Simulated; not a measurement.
Calculated with an electronic-structure code (gas phase, PBE0-D4/def2-TZVP geometries, no zero-point term in ΔE). CCSD(T)/CBS is the MP2 limit (def2-TZVPP, def2-QZVPP) plus CCSD(T) − MP2 in def2-TZVPP, frozen cores. DFT in def2-TZVPP. B3LYP here is the variant with VWN-RPA as its local correlation; programs differ in this. Elements past krypton have def2 core potentials. For Ge, In outer-core shells are correlated without core-valence functions, which leaves a few kJ/mol of doubt a bond. Scalar relativity is left out up to krypton. Each species was taken in one conformer, which may not be the lowest.

`O[CH2][In]([OH])[Cl]` + `C[N](C)[GeH3]` → `C[N](C)[In]([OH])[Cl]` + `O[CH2][GeH3]`  (redistribution)

Is it downhill or uphill in electronic energy at CCSD(T)/CBS, and by how much? (An estimate is asked.)

The calculation gave: Downhill: ΔE = -1.1 kcal/mol.

What do these levels give: B3LYP-D4, ωB97M-V, PBE, r2SCAN, PBE0, SCS-MP2/def2-TZVPP, CCSD(T)/def2-TZVPP, HF/def2-QZVPP, MP2/def2-QZVPP, HF/CBS(def2), MP2/CBS(def2), CCSD/CBS(def2)? (An estimate is asked.)

The calculation gave: B3LYP-D4 1.8, ωB97M-V 0.5, PBE 2.7, r2SCAN 2.2, PBE0 1.3, SCS-MP2/def2-TZVPP -0.6, CCSD(T)/def2-TZVPP -0.6, HF/def2-QZVPP -2.0, MP2/def2-QZVPP -0.7, HF/CBS(def2) -2.1, MP2/CBS(def2) -0.8, CCSD/CBS(def2) -1.5 kcal/mol.

Largest T1 diagnostic among the species: 0.015.

From PBE to PBE0 (25 % exact exchange), in def2-TZVPP and without D4, ΔE moves by −1.4 kcal/mol. In def2-TZVPP, CCSD(T) changes the Hartree–Fock value by +1.2 kcal/mol (the triples alone add +0.4 kcal/mol) and MP2 changes it by +1.5 kcal/mol.

Wall-clock times of runs on species here (9 to 13 atoms): PBE0-D4/def2-TZVPP single point (4 runs), 1.2 to 3.6 s each on 2 to 4 threads, plus one NVIDIA H100 GPU for one of the runs; PBE0-D4/def2-TZVP vibrational analysis (3 runs), 52 s to 3.4 min each on 2 to 4 threads. They ran on various AMD EPYC and Arm Neoverse processors. The hosts and some GPUs were shared, so the times are rough. The program was a development build.
